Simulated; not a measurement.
Valence configurations of neutral lawrencium (all share [Rn]). All-electron calculation, scalar-relativistic Kohn-Sham, PBE, spin-polarised, spherical densities, point nucleus; open shells are filled with parallel spins first (spin-orbit coupling, left out, can overturn this in heavy ions). Program: a radial shooting solver on a logarithmic mesh with Libxc functionals. Energies are relative to 5f14 7s2 7p1; eigenvalues in eV for spin up.

valence               E (eV)  moment (Bohr magnetons)    e(5f)   e(6d)   e(7p)   e(7s)
5f14 7s2 7p1           0.000                        1  -14.279       -  -2.112  -6.712
5f14 6d0.5 7s1.5 7p1   1.537                        2  -13.798  -2.992  -2.150  -6.765
5f14 6d1 7s1 7p1       2.864                        3  -13.317  -2.941  -2.143  -6.795
5f14 6d0.5 7s1 7p1.5   3.349                        3  -14.590  -3.676  -2.538  -7.397
5f13.5 6d0.5 7s2 7p1   6.081                        2  -17.085  -3.763  -2.226  -7.176
5f14 6d2 7p1           6.724                        3  -12.722  -2.698  -2.122       -
5f13.5 7s2 7p1.5       6.955                        2  -18.554       -  -2.673  -7.851
5f14 7p3               9.140                        3  -17.655       -  -3.549       -
5f13 6d1 7s2 7p1      13.007                        3  -19.830  -4.460  -2.305  -7.568
5f13 7s2 7p2          15.625                        3  -22.886       -  -3.198  -8.942

NIST lists [Rn] 5f14 7s2 7p1 as the ground configuration; this level of theory agrees among the configurations tried. The energies are those of spherical high-spin densities, not of single terms.

Cost: 10 timed runs behind this needed 0.64 to 0.85 s of wall time each (median 0.83 s), on one thread (processor not recorded).
